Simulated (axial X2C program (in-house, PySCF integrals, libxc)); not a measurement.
**HAt⁻: from the spin-free to the two-component result**

Computed with an in-house relativistic program for diatomic molecules. Spin-free means the one-electron spin-free X2C Hamiltonian; two-component (2c) means X2C with spin–orbit coupling and atomic mean-field two-electron Coulomb and Gaunt terms, so the difference of the two also holds small scalar two-electron terms. Basis: At dyall-acv3z [13s15p11d6f1g], H dyall-av3z [7s3p2d] (cores contracted in-house); Gaussian nuclei, density fitting, unrestricted open shells. Masses: At 209.987 u, H 1.008 u.

Spin-free state: M_S = 1/2, Λ = 0 (beyond evenly filled blocks: σα); fragments At- + H.

```json
{"level": "PBE0", "Re (Å)": "2.305", "ωe (cm⁻¹)": "572.1", "De (eV)": "0.320", "μ (D)": "-2.46"}
{"level": "MP2", "Re (Å)": "2.434", "ωe (cm⁻¹)": "419.4", "De (eV)": "0.119", "μ (D)": "n/a"}
{"level": "CCSD", "Re (Å)": "2.329", "ωe (cm⁻¹)": "593.5", "De (eV)": "0.258", "μ (D)": "n/a"}
{"level": "CCSD(T)", "Re (Å)": "2.320", "ωe (cm⁻¹)": "595.3", "De (eV)": "0.276", "μ (D)": "n/a"}
{"level": "r2SCAN", "Re (Å)": "2.363", "ωe (cm⁻¹)": "565.5", "De (eV)": "0.467", "μ (D)": "-2.35"}
```

Correlated methods: 9 electrons correlated (number of frozen shells: At 5 s, 4 p, 3 d, 1 f; H none), 213 virtual spin orbitals or spinors in MP2, 90 natural virtuals in coupled cluster.

Dipoles are positive if H is the positive end and refer to the centre of mass.

Two-component determinant lowest at the distance of the search:

Ω = 1/2 (⟨Sz⟩ = 0.48, ⟨Lz⟩ = 0.02 at HF); fragments At- + H.

```json
{"level": "PBE0", "Re (Å)": "2.319", "ωe (cm⁻¹)": "576.6", "De (eV)": "0.386", "μ (D)": "-2.66"}
{"level": "MP2", "Re (Å)": "2.389", "ωe (cm⁻¹)": "488.6", "De (eV)": "0.166", "μ (D)": "n/a"}
{"level": "CCSD", "Re (Å)": "2.320", "ωe (cm⁻¹)": "624.5", "De (eV)": "0.321", "μ (D)": "n/a"}
{"level": "CCSD(T)", "Re (Å)": "2.311", "ωe (cm⁻¹)": "622.9", "De (eV)": "0.339", "μ (D)": "n/a"}
{"level": "r2SCAN", "Re (Å)": "2.373", "ωe (cm⁻¹)": "556.1", "De (eV)": "0.526", "μ (D)": "-2.51"}
```

Question: From the two tables, how do the constants change at the CCSD(T) level (2c against spin-free)?

Answer: At the CCSD(T) level Re goes down by 0.009 Å and ωe goes up by 27.6 cm⁻¹; De changes by 0.063 eV.

One determinant describes the state; a PBE0 search over occupations chose it and may have missed a lower one. De is counted from the lowest determinant-based energies of the atoms at the same level, without counterpoise correction. Density functionals use the spin component along the axis (collinear). CCSD and (T) use frozen natural virtuals with an MP2 correction for the truncation; (T) itself is uncorrected, so its De runs slightly low. The highest occupied level of some functionals is positive through self-interaction error; at Hartree–Fock it is bound. With the outer-core shells frozen, correlated bond lengths of heavy atoms tend to come out a few hundredths of an ångström too long.

Cost: 8 timed runs behind this (inputs of 2 atoms) needed 4.6 to 24 s of wall time each (median 6.7 s), on one thread of Arm Neoverse V1. The hosts were shared with other jobs.
